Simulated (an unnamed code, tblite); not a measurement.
Forces on C2H2Cl4S2Zn⁴⁻ (relaxed from a model of [ZnCl4(edt)]4-, whose bonding it doesn't keep) at its PBE-D4/def2-SVPD, loosely relaxed geometry. The state is a singlet with charge -4.

The xTB rows come from tblite. A multiply charged anion in the gas phase is held together partly by the finite basis. The geometry of the charge -4 singlet is only loosely relaxed. At PBE-D4/def2-TZVPD the highest occupied level of the charge -4 singlet lies above zero (up to 4.68 eV). The electron is either unbound and held by the finite basis, or the level is raised by self-interaction error. In the singlet geometry the species has come apart into loosely held pieces.

GFN1-xTB (tblite), largest force 1.41 eV/Å:

```xyz
11
positions Å, forces eV/Å
Zn   -0.016    0.006   -0.023   -1.027   -0.202    0.948
Cl    1.533  -13.545  -12.179    0.004   -0.075   -0.062
Cl    9.148   15.558    2.654    0.045    0.085    0.018
S    -0.551   -1.809    1.445   -0.491    0.394    0.176
C    -1.971   -1.045    2.163   -0.026    0.543   -0.294
C    -2.481    0.190    1.872    0.395   -0.471   -0.046
S    -1.857    1.354    0.702   -0.117   -0.510    0.384
H    -2.492   -1.647    2.929    0.266    0.127   -0.286
H    -3.384    0.514    2.422    0.322   -0.013   -0.257
Cl   -0.057   -0.539   -2.338    0.003   -0.144   -0.672
Cl    2.128    0.963    0.353    0.626    0.268    0.091
```

GFN2-xTB (tblite), largest force 1.07 eV/Å:

```
Zn 0.045 0.008 -0.040
Cl 0.004 -0.075 -0.062
Cl 0.045 0.084 0.018
S -0.689 -0.051 0.592
C -0.321 0.974 -0.299
C 0.473 -0.945 0.159
S -0.628 -0.205 0.621
H 0.436 0.223 -0.480
H 0.542 -0.034 -0.423
Cl 0.018 -0.001 -0.076
Cl 0.075 0.020 -0.010
```

PBE-D4/def2-TZVPD (unnamed code), largest force 0.27 eV/Å:

```
Zn 0.007 0.001 -0.006
Cl 0.005 -0.074 -0.062
Cl 0.046 0.084 0.018
S -0.189 0.178 0.053
C -0.035 0.062 -0.010
C 0.018 -0.066 0.027
S -0.026 -0.217 0.143
H 0.103 0.126 -0.154
H 0.184 -0.071 -0.110
Cl -0.005 0.031 0.116
Cl -0.106 -0.052 -0.014
```

Wall-clock, with 11 atoms in the input: PBE-D4/def2-TZVPD single point in the unnamed code, 18 s on 4 threads, on Arm Neoverse N1. Time covers all that its run computed. The hosts were shared with other jobs. The unnamed code was a development build.
